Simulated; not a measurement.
`O=C([SiH3])CBr` and `O=C([SiH3])O[SiH3]` differ in one atom or group.

PBE0-D4/def2-TZVP geometries, multiplicity 1. Each molecule was computed in one conformer, which needn't be the lowest.

Scalar relativity is left out up to krypton. Spin–orbit coupling is left out; it splits and shifts lone-pair levels of the heavy atoms by tenths of an eV.

| property | `O=C([SiH3])CBr` |
| --- | --- |
| HOMO–LUMO gap (PBE/def2-TZVPP) / eV | 2.98 |
| LUMO energy (PBE/def2-TZVPP) / eV | -2.93 |
| HOMO energy (PBE0/def2-TZVPP) / eV | -7.35 |
| HOMO–LUMO gap (B3LYP/def2-TZVPP) / eV | 5.05 |
| HOMO energy (PBE/def2-TZVPP) / eV | -5.91 |
| HOMO–LUMO gap (ωB97M-V/def2-TZVPP) / eV | 10.04 |

Problem. What does the change do to each property? (An estimate is asked.)

Solution. The calculation gave: 
```
                               property  `O=C([SiH3])O[SiH3]`  shift
    HOMO–LUMO gap (PBE/def2-TZVPP) / eV                  4.51   1.53
      LUMO energy (PBE/def2-TZVPP) / eV                 -2.08   0.85
     HOMO energy (PBE0/def2-TZVPP) / eV                 -8.08  -0.73
  HOMO–LUMO gap (B3LYP/def2-TZVPP) / eV                  6.58   1.53
      HOMO energy (PBE/def2-TZVPP) / eV                 -6.60  -0.69
HOMO–LUMO gap (ωB97M-V/def2-TZVPP) / eV                 11.58   1.54
```

With PBE0 the HOMO falls by 0.73 eV and the LUMO rises by 0.82 eV, so the gap widens by about 1.55 eV. PBE moves the HOMO by -0.69 eV and ωB97M-V by -0.77 eV.

Positive LUMOs are unbound, so they and the gaps depend on the basis.

B3LYP here is the variant with VWN-RPA as its local correlation; programs differ in this.

Wall times of runs on species here (10 to 11 atoms): PBE0-D4/def2-TZVPP single point (2 runs), 3.4 to 4 s each; B97M-V/def2-TZVPP single point, 12 s; wB97M-V/def2-TZVPP single point (2 runs), 13 to 15 s each; PBE0-D4/def2-TZVP relaxation (2 runs), 30 to 44 s each; PBE0-D4/def2-TZVP vibrational analysis, 3.3 min. They ran on 4 threads of Arm Neoverse V1. The hosts were shared, and the program was a development build.
